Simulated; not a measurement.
Question: The astatine anion At-, [Rn], held by a Watson sphere: a shell of charge +0.74 at radius R that stands for the Madelung well of a crystal (potential energy -0.74/R inside, -0.74/r outside, in hartree with lengths in bohr). Calculated with a radial shooting solver on a logarithmic mesh with Libxc functionals: scalar-relativistic Kohn-Sham, LDA (Slater exchange, Perdew-Wang correlation), spin-unpolarised, spherical densities, finite nucleus; Fermi nuclear charge, rms radius of each element as measured or else 0.836 A^(1/3) + 0.57 fm. Response by self-consistent Sternheimer equations with the Hartree and adiabatic LDA kernel, the relativistic mass of each level held fixed and spin-orbit coupling left out. The sphere does not respond.

| R (bohr) | e(5d) (eV) | e(6s) (eV) | e(6p) (eV) | <r> 6p (bohr) | sum of <r^2> (bohr^2) | X-ray form factor at sin(theta)/lambda = 0.3 1/angstrom | alpha (bohr^3) |
|---|---|---|---|---|---|---|---|
| 2.95 | -37.114 | -17.511 | -5.204 | 2.708 | 87.69 | 63.660 | 53.47 |
| 3.41 | -36.851 | -17.155 | -4.920 | 2.749 | 89.42 | 63.676 | 58.69 |
| 4.22 | -36.412 | -16.609 | -4.401 | 2.801 | 91.80 | 63.690 | 68.01 |
| 4.68 | -36.166 | -16.332 | -4.120 | 2.820 | 92.78 | 63.694 | 72.90 |
| 4.94 | -36.032 | -16.186 | -3.969 | 2.829 | 93.24 | 63.695 | 75.46 |
| 6.07 | -35.497 | -15.625 | -3.394 | 2.853 | 94.59 | 63.697 | 84.59 |
| 6.49 | -35.323 | -15.447 | -3.213 | 2.858 | 94.90 | 63.697 | 87.16 |

Estimate the row for R = 2.77 bohr.

Answer: e(5d) (eV) -37.230; e(6s) (eV) -17.665; e(6p) (eV) -5.305; <r> 6p (bohr) 2.690; sum of <r^2> (bohr^2) 86.96; X-ray form factor at sin(theta)/lambda = 0.3 1/angstrom 63.653; alpha (bohr^3) 51.57.

Cost: 8 timed runs behind this needed 0.18 to 0.19 s of wall time each (median 0.18 s), on one thread (processor not recorded).
